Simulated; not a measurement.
A set of 12 reactions (substitution), with CCSD(T)/CBS values in kJ/mol:

```csv
reaction,ΔE
`[CH3][Ge]([Cl])([Cl])[Cl]` + `[OH][Sn]([OH])([F])[F]` → `C[O][Sn]([OH])([F])[F]` + `[Cl][GeH]([Cl])[Cl]`,116.3
`[SiH3]C[SeH]` + `BCS` → `BCSC[SiH3]` + H₂Se,-2.8
`COCC#N` + CH₃OH → `COC#N` + `COC`,59.7
`OC([SiH3])N[SiH3]` + CH₃SH → `CSC(O)[SiH3]` + `N[SiH3]`,-13.7
`C/C=[CH]\[GaH][SH]` + NH₃ → `C/C=C/N` + `[SH][GaH2]`,54.0
`OC[SiH](O)S` + `N=C=O` → `O=C=NCO` + `O[SiH2]S`,35.5
`C[C@@]1(F)C[C@H]1F` + HCl → `C[C@@]1(Cl)C[C@H]1F` + H–F,-23.5
`C/C=C(\O)Cl` + NH₃ → `C/C=C(\N)O` + HCl,-12.9
`[NH2][GeH2][CH2][SiH3]` + NH₃ → `N[CH2][GeH2][NH2]` + SiH₄,100.8
`[CH3][SnH]([OH])[Br]` + `[F][AlH][SH]` → `C[S][AlH][F]` + `[OH][SnH2][Br]`,66.1
`[CH3][Al]([I])[CH2]O` + `PS` → `OCSP` + `[CH3][AlH][I]`,13.2
`NC#CCO` + `CNC` → `CN(C)CO` + `C#CN`,1.1
```

Gas-phase electronic energies from the program, PBE0-D4/def2-TZVP geometries. CCSD(T)/CBS is the MP2 limit (def2-TZVPP, def2-QZVPP) plus CCSD(T) − MP2 in def2-TZVPP, frozen cores. This one scheme is used for every species. Double bonds are as drawn, so ΔE can hold a change between cis and trans. Functionals use def2-TZVPP. B3LYP here is the variant with VWN-RPA as its local correlation; programs differ in this. def2 core potentials past Kr. For Br, Ga, Ge, I, Se, Sn outer-core shells are correlated without core-valence functions, which leaves a few kJ/mol of doubt a bond. Scalar relativity is left out up to krypton. Each species was taken in one conformer, which may not be the lowest.

(1) Give the mean, mean absolute and largest difference (level minus CCSD(T)/CBS, kJ/mol) for: PBE-D4, r2SCAN-D4, B3LYP-D4, ωB97X-V, PBE, r2SCAN, PBE0, B3LYP, MP2/def2-TZVPP, SCS-MP2/def2-TZVPP, CCSD(T)/def2-TZVPP, HF/CBS(def2), MP2/CBS(def2), CCSD/CBS(def2). (An estimate is asked.)

The largest T1 diagnostic in the set is 0.018, for `N=C=O` (customary mark 0.02).

CCSD(T)/CBS is a level of theory with its own doubt, and the functionals carry their triple-zeta basis error, so these figures describe this set and don't rank the functionals.

## Answers

(1) Computed: 
```
             level  mean  mean absolute  largest
            PBE-D4  -3.4            6.8    -17.9
         r2SCAN-D4  -2.1            5.6    -16.5
          B3LYP-D4  -2.6            6.9    -13.5
           ωB97X-V  -3.1            6.8    -16.4
               PBE  -3.8            8.8    -24.1
            r2SCAN  -2.3            6.0    -18.3
              PBE0  -3.2            7.9    -22.3
             B3LYP  -3.3           11.0    -23.5
    MP2/def2-TZVPP   0.2            2.9      8.6
SCS-MP2/def2-TZVPP  -1.1            2.4     -8.3
CCSD(T)/def2-TZVPP  -0.5            2.8      6.2
      HF/CBS(def2)  -4.7           13.6     27.3
     MP2/CBS(def2)   0.7            4.4    -14.0
    CCSD/CBS(def2)   0.2            1.8      3.8
```

Wall times of runs on species here (2 to 14 atoms): PBE-D4/def2-TZVPP single point (45 runs), 0.2 to 6.5 s each on 2 to 4 threads; B3LYP-D4/def2-TZVPP single point (45 runs), 0.25 to 14 s each on 2 to 4 threads; wB97X-V/def2-TZVPP single point (45 runs), 0.4 to 18 s each on 2 to 4 threads; CCSD(T)/def2-QZVPP single point (14 runs), 0.75 s to 4.3 min each on 2 to 4 threads, plus one NVIDIA H100 GPU for 2 of the runs; PBE0-D4/def2-TZVP relaxation (45 runs), 0.65 s to 2.4 min each on 2 to 4 threads, plus one NVIDIA H100 GPU for one of the runs; PBE0-D4/def2-TZVP vibrational analysis (33 runs), 1.2 s to 5.5 min each on 2 to 4 threads, plus one NVIDIA H100 GPU for one of the runs. They ran on various AMD EPYC, Arm Neoverse and Intel Xeon processors (where recorded). Some hosts and some GPUs were shared, so the times are rough. The program was a development build.
